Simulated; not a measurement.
Mn4+, configuration [Ne] 3s1.75 3p6 3d3 4d0.25 (fractional occupations, a model configuration). Calculated with a radial shooting solver on a logarithmic mesh with Libxc functionals: non-relativistic Kohn-Sham, PBE, spin-polarised, spherical densities, point nucleus; open shells are filled with parallel spins first.

Radial electron density D(r) = 4 pi r^2 rho(r):

r (bohr),D(r) (e/bohr),spin D(r)
0.003444,1.324,0.00195
0.004521,2.162,0.00319
0.005886,3.424,0.00503
0.007726,5.380,0.00787
0.01006,8.119,0.0118
0.01321,11.96,0.0171
0.0172,16.63,0.0232
0.02257,21.97,0.0293
0.02963,26.80,0.0325
0.03858,29.57,0.0296
0.05063,29.26,0.0185
0.06593,26.31,0.00425
0.08654,23.41,0.00258
0.1127,24.30,0.0405
0.1479,29.38,0.145
0.1926,33.02,0.323
0.2528,28.92,0.628
0.3318,18.54,1.20
0.4321,11.73,2.14
0.5672,12.49,3.21
0.7385,14.14,3.57
0.9694,10.67,2.84
1.262,5.026,1.61
1.657,1.425,0.634
2.157,0.3287,0.234
2.832,0.1285,0.124
3.717,0.06416,0.0641
4.84,0.01756,0.0176
6.353,0.001644,0.00164

D(r) has 3 maxima, at r = 0.0431, 0.196, 0.721 bohr, and minima at 0.0945, 0.472 bohr, inside which lie 2.13, 10.58 electrons.

Timing: the calculation behind this took 0.15 s of wall time on one thread (processor not recorded).
